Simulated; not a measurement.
Reactions of CH4BrClOSi (`C[Si](O)(Cl)Br`).

Gas-phase electronic energies from the program, PBE0-D4/def2-TZVP geometries. CCSD(T)/CBS is the MP2 limit (def2-TZVPP, def2-QZVPP) plus CCSD(T) − MP2 in def2-TZVPP, frozen cores. This one scheme is used for every species. Triplets are unrestricted, without spin–orbit coupling. For Br, Se outer-core shells are correlated without core-valence functions, which leaves a few kJ/mol of doubt a bond. Scalar relativity is left out up to krypton. One conformer a species, not always the lowest.

**Question.** Order these by ΔE at CCSD(T)/CBS, lowest first. (Best estimate.)
A. `C[Si](O)(Cl)Br` + H–F → `C[Si](O)(F)Cl` + HBr
B. `C[Si](O)(Cl)Br` → `ClBr` + `C[Si]O`
C. `C[Si](O)(Cl)Br` + `C[S][Zn][NH2]` → `C[Si](N)(O)Cl` + `C[S][Zn][Br]`
D. `C[Si](O)(Cl)Br` → `[CH2]` (triplet) + `O[SiH](Cl)Br`
E. `C[Si](O)(Cl)Br` + `N#[C][Al]([F])[F]` → `C[Si](O)(Cl)C#N` + `[F][Al]([F])[Br]`
F. `C[Si](O)(Cl)Br` + H₂ → `C[SiH](O)Cl` + HBr
G. `C[Si](O)(Cl)Br` + `[SiH3]OB(Cl)Br` → `C[Si](O)(Br)O[SiH3]` + `ClB(Cl)Br`
H. `C[Si](O)(Cl)Br` + `[SiH3][SeH]` → `O[Si]([SiH3])(Cl)Br` + `C[SeH]`

**Answer.** C (-24.8 kcal/mol), A (-12.2 kcal/mol), E (-8.0 kcal/mol), G (+7.5 kcal/mol), F (+21.1 kcal/mol), H (+30.0 kcal/mol), D (+118.3 kcal/mol), B (+128.7 kcal/mol).

Largest T1 diagnostic: 0.014, for `C[S][Zn][NH2]`.

Wall-clock times of runs on species here: PBE0-D4/def2-TZVP vibrational analysis (20 runs), 0.15 s to 5.1 min each. They ran on 2 to 4 threads of various AMD EPYC, Arm Neoverse and Intel Xeon processors (where recorded). Some shared hosts; development build.
